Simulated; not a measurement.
Mulliken charges of `C=C1[SiH2][Te]1` from PBE/def2-TZVPP (PBE0-D4/def2-TZVP geometry).

| atom | x (Å) | y (Å) | z (Å) | charge (e) |
| --- | --- | --- | --- | --- |
| C1 | -0.876 | 1.284 | -0.340 | -0.222 |
| C2 | -0.206 | 0.146 | -0.312 | -0.100 |
| Si3 | 0.851 | -1.044 | 0.560 | 0.197 |
| Te4 | 0.106 | -1.439 | -1.744 | -0.003 |
| H5 | -1.436 | 1.622 | -1.206 | 0.104 |
| H6 | -0.883 | 1.933 | 0.532 | 0.102 |
| H7 | 2.270 | -0.700 | 0.804 | -0.040 |
| H8 | 0.265 | -1.859 | 1.650 | -0.040 |

Q: By hand: the dipole of these point charges (1 e Å = 4.8032 D).

A: Σ q r = (0.042, -0.033, 0.053) e Å, of length 0.075 e Å = 0.36 D.

Q: How does the dipole of the full density compare? (Best estimate.)

A: the program gave: (0.023, 0.084, 0.170) e Å, 0.92 D; the point charges give 0.39 times that, at 60° from its direction.

Point charges leave out the atoms' own dipoles, such as those of lone pairs, and Mulliken's split depends on the basis, so the two needn't agree.

Wall-clock times of runs on this molecule (8 atoms): PBE0-D4/def2-TZVPP single point, 3.8 s; PBE0-D4/def2-TZVP relaxation, 27 s; PBE0-D4/def2-TZVP vibrational analysis, 2 min. They ran on 2 threads of AMD EPYC 9B14. The hosts were shared, so the times are rough. The program was a development build.
